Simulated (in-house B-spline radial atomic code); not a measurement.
## Db+: [Rn] (5f5/2)5 (5f7/2)8 6d3 7s2 (with a hole in an inner shell)

Computed with a B-spline radial code for spherical atoms: Dirac-Kohn-Sham PBE0, spherical fractional occupations, Fermi nucleus of rms radius 5.95995 fm.

Effective charges: Z_r = [3n² - l(l+1)]/(2<r>) from the radius, Z_e = n√(-2ε) from the energy, and Slater's rules. Values are occupation-weighted means over j. An effective charge above Z reflects the relativistic contraction of the inner shells.

| shell | electrons | ε (eV) | <r> (bohr) | Z_r | Z_e | Slater |
| --- | --- | --- | --- | --- | --- | --- |
| 1s | 2 | -161330 | 0.01106 | 135.60 | 108.89 | 104.70 |
| 2s | 2 | -31855 | 0.04547 | 131.96 | 96.77 | 100.85 |
| 2p | 6 | -25864 | 0.04405 | 113.52 | 87.20 | 100.85 |
| 3s | 2 | -8407 | 0.1195 | 113.01 | 74.57 | 93.75 |
| 3p | 6 | -6756.5 | 0.1256 | 99.53 | 66.85 | 93.75 |
| 3d | 10 | -5260.6 | 0.1173 | 89.50 | 58.99 | 83.85 |
| 4s | 2 | -2330.2 | 0.257 | 93.40 | 52.35 | 77.25 |
| 4p | 6 | -1783.1 | 0.28 | 82.14 | 45.79 | 77.25 |
| 4d | 10 | -1231.9 | 0.2927 | 71.75 | 38.06 | 65.85 |
| 4f | 14 | -746.42 | 0.2809 | 64.07 | 29.63 | 54.45 |
| 5s | 2 | -575.79 | 0.5169 | 72.55 | 32.53 | 47.35 |
| 5p | 6 | -394.14 | 0.584 | 62.50 | 26.91 | 47.35 |
| 5d | 10 | -203.22 | 0.6748 | 51.12 | 19.32 | 33.85 |
| 6s | 2 | -100.83 | 1.105 | 48.88 | 16.33 | 16.20 |
| 6p | 6 | -54.351 | 1.37 | 38.68 | 11.99 | 16.20 |
| 5f | 13 | -40.399 | 0.882 | 35.72 | 8.62 | 22.80 |
| 7s | 2 | -14.835 | 2.837 | 25.91 | 7.31 | 4.30 |
| 6d | 3 | -11.516 | 2.2 | 23.18 | 5.52 | 5.30 |

The least bound orbital is 6d5/2 at -10.96 eV, while the most diffuse is 7s1/2 (<r> = 2.837 bohr against 2.259 bohr): energy order and size order differ. The part-filled 5f shell lies below the filled 7s shell in orbital energy.

For the 1s electron the small component carries 17.5 % of the norm, the zero-frequency Breit interaction raises the level by 823.2 eV, self-energy by 616.8 eV, and vacuum polarisation lowers it by 191.2 eV.

Caution: exact exchange at fractional occupations of open shells leaves self-interaction of up to several eV.

Cost: the run behind this took 3.6 s of wall time on one thread (processor not recorded).
